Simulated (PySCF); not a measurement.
Species: C₇H₈FOP.
Numbering: `[CH3:1][P@@H:2](=[O:3])[c:4]1[cH:5][cH:6][c:7]([F:8])[cH:9][cH:10]1` (hydrogens: H11, H12, H13 on C1; H14 on P2; H15 on C5; H16 on C6; H17 on C9; H18 on C10)

Computed with PBE0-D3(BJ)/def2-SVP geometry optimisation, gas phase (PySCF).

Question: What internal coordinates does the optimisation give?

Answer: 
```json
{"bond": "C1–P2", "length (Å)": "1.813", "order": "single"}
{"bond": "P2=O3", "length (Å)": "1.496", "order": "double"}
{"bond": "P2–C4", "length (Å)": "1.814", "order": "single"}
{"bond": "C4–C5, C4–C10", "length (Å)": "1.399", "order": "aromatic"}
{"bond": "C5–C6, C9–C10", "length (Å)": "1.391", "order": "aromatic"}
{"bond": "C6–C7, C7–C9", "length (Å)": "1.391", "order": "aromatic"}
{"bond": "C7–F8", "length (Å)": "1.329", "order": "single"}
{"bond": "C1–H11, C1–H12, C1–H13", "length (Å)": "1.100", "order": "single"}
{"bond": "P2–H14", "length (Å)": "1.430", "order": "single"}
{"bond": "C5–H15, C10–H18", "length (Å)": "1.094", "order": "single"}
{"bond": "C6–H16, C9–H17", "length (Å)": "1.091", "order": "single"}
```

Bonds in one row agree within 0.01 Å and their mean is given. Orders are formal, as drawn. A selection of angles:
```json
{"angle": "P2–C1–H11", "degrees": "108.2"}
{"angle": "P2–C1–H12", "degrees": "111.8"}
{"angle": "P2–C1–H13", "degrees": "108.8"}
{"angle": "H11–C1–H12", "degrees": "109.5"}
{"angle": "C1–P2–O3", "degrees": "115.3"}
{"angle": "C1–P2–C4", "degrees": "105.9"}
{"angle": "C1–P2–H14", "degrees": "102.2"}
{"angle": "O3–P2–C4", "degrees": "112.7"}
{"angle": "O3–P2–H14", "degrees": "115.9"}
{"angle": "C4–P2–H14", "degrees": "103.4"}
{"angle": "P2–C4–C5", "degrees": "116.6"}
{"angle": "P2–C4–C10", "degrees": "123.6"}
{"angle": "C5–C4–C10", "degrees": "119.8"}
{"angle": "C4–C5–C6", "degrees": "120.4"}
{"angle": "C4–C5–H15", "degrees": "118.4"}
{"angle": "C6–C5–H15", "degrees": "121.2"}
{"angle": "C5–C6–C7", "degrees": "118.8"}
{"angle": "C5–C6–H16", "degrees": "121.8"}
{"angle": "C7–C6–H16", "degrees": "119.4"}
{"angle": "C6–C7–F8", "degrees": "119.3"}
{"angle": "C6–C7–C9", "degrees": "121.9"}
{"angle": "C9–C10–H18", "degrees": "119.0"}
{"angle": "C4–C10–H18", "degrees": "120.6"}
```

Dihedral angles: C1–P2–C4–C5 -124° (anticlinal).

P2 (phosphoryl phosphorus) is distorted tetrahedral (angles from 102.2° to 115.9°). Of the pairs four or more bonds apart, O3···H15 is among the closest relative to their van der Waals radii: 2.51 Å, 92 % of the sum of Bondi's values. The 6-membered ring C4–C5–C6–C7–C9–C10 has internal angles of 118.8° to 121.9°; it is planar, 0.00 Å rms from its mean plane, widest ring torsion 1°.

Point group: C1 (no symmetry element, even within 0.4 Å). No PBE0-D3(BJ)/def2-SVP frequencies stand behind this structure, so it isn't proved a minimum. The numbers are those of one conformer.

Cost: the PBE0-D3(BJ)/def2-SVP geometry optimisation behind this (18 atoms in its input) took 3 min of wall time on one thread of Arm Neoverse V1, with a peak memory of 0.87 GiB. The host was shared, so the time is rough.
